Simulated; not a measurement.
```yaml
crystal:
  periodic: [false, false, false]
  atoms:
    - {symbol: B, position_ang: [-0.547466, 0.656620, -0.493537]}
    - {symbol: C, position_ang: [0.734691, 0.195631, 0.158909]}
    - {symbol: D, position_ang: [-0.119015, -1.110033, 0.069702]}
    - {symbol: O, position_ang: [-0.766987, -0.618916, -0.982835]}
    - {symbol: H, position_ang: [-1.331403, 1.624476, -0.905861]}
    - {symbol: H, position_ang: [0.882008, 0.838043, 1.319745]}
    - {symbol: H, position_ang: [1.387006, 0.263576, -0.201701]}
    - {symbol: H, position_ang: [-0.311766, -1.902653, 0.771534]}
basis:
  gaussian: {orbitals: cc-pVDZ}
magnetization: {spin_polarized: true, initial_magnetization: 0}
hamiltonian: {xc: {name: B2PLYP}}
accuracy: high
output: {forces: true}
```

```sh
$ dft run in.yaml --threads 2 --pin off --events-out ev --progress --plain --max-ram 4352MiB
```

(1) How does the program answer? (An estimate is asked.)

## Answers

(1) Computed: The program refused the input.
```
Error: YAML parse error: error: line 6 column 16: `D` is not an element symbol (H … Og, case-exact)
 --> <input>:6:16
4 |     - {symbol: B, position_ang: [-0.547466, 0.656620, -0.493537]}
5 |     - {symbol: C, position_ang: [0.734691, 0.195631, 0.158909]}
6 |     - {symbol: D, position_ang: [-0.119015, -1.110033, 0.069702]}
7 |     - {symbol: O, position_ang: [-0.766987, -0.618916, -0.982835]}
8 |     - {symbol: H, position_ang: [-1.331403, 1.624476, -0.905861]}
```
